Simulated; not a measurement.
`[BH2][Zn][NH2]` + `[OH][GaH2]` → `B[O][GaH2]` + `[NH2][ZnH]` at 400 K and 1 bar (cleavage of the B–Zn bond).

Gas-phase electronic energies from the program, PBE0-D4/def2-TZVP geometries. CCSD(T)/CBS adds triple-zeta CCSD(T) − MP2 to the extrapolated MP2 energy (def2 sets, frozen cores). For Ga outer-core shells are correlated without core-valence functions, which leaves a few kJ/mol of doubt a bond. Scalar relativity is left out up to krypton. Each species was taken in one conformer, which may not be the lowest.

```
         species  CCSD(T)/CBS energy (Eh)  H − E (kJ/mol)  S (J/(mol·K))
`[BH2][Zn][NH2]`              -1860.24610           141.9          339.8
    `[OH][GaH2]`              -2000.92981            89.0          281.3
    `B[O][GaH2]`              -2026.35181           125.7          339.6
    `[NH2][ZnH]`              -1834.88092            99.5          279.2
```

H − E and S are ideal-gas, rigid-rotor, harmonic terms from PBE0-D4/def2-TZVP, for one conformer and one mirror image of each species. 1 Eh = 2625.50 kJ/mol, R = 8.31446 J/(mol·K).

**Question.** By hand: ΔE, ΔH, ΔS and ΔG.

**Answer.** ΔE = (-2026.35181) + (-1834.88092) − (-1860.24610) − (-2000.92981) = -0.05682 Eh = -149.2 kJ/mol. Δ(H − E) = 125.7 + 99.5 − 141.9 − 89.0 = -5.7, so ΔH = -154.9 kJ/mol. ΔS = 339.6 + 279.2 − 339.8 − 281.3 = -2.3 J/(mol·K). ΔG = -154.9 − 400 × (-2.3)/1000 = -154.0 kJ/mol.

**Question.** By hand: the equilibrium constant, and the temperature at which ΔG would vanish if ΔH and ΔS stayed fixed.

**Answer.** log₁₀ K = −ΔG/(RT ln 10) = 20.1. ΔG = 0 at ΔH/ΔS = 67348 K, far beyond where these terms or the molecules hold.

The number of gas molecules stays the same, so ΔS is small and ΔH decides. A doubt of 5 kJ/mol in ΔE shifts log₁₀ K by 0.7 here. Other conformers and mirror images would add mixing entropy, several J/(mol·K) or more a flexible species. These are equilibria of isolated gas molecules and say nothing of rates. Largest T1 diagnostic: 0.016 (customary marks: 0.02 for closed shells, 0.045 for open ones).

Wall times of runs on species here (5 to 7 atoms): PBE0-D4/def2-TZVP relaxation (4 runs), 9 to 61 s each; PBE0-D4/def2-TZVP vibrational analysis (4 runs), 24 s to 1.9 min each. They ran on 2 threads of Arm Neoverse N1 or Arm Neoverse V1 (where recorded). Some hosts were shared with other jobs. The program was a development build.
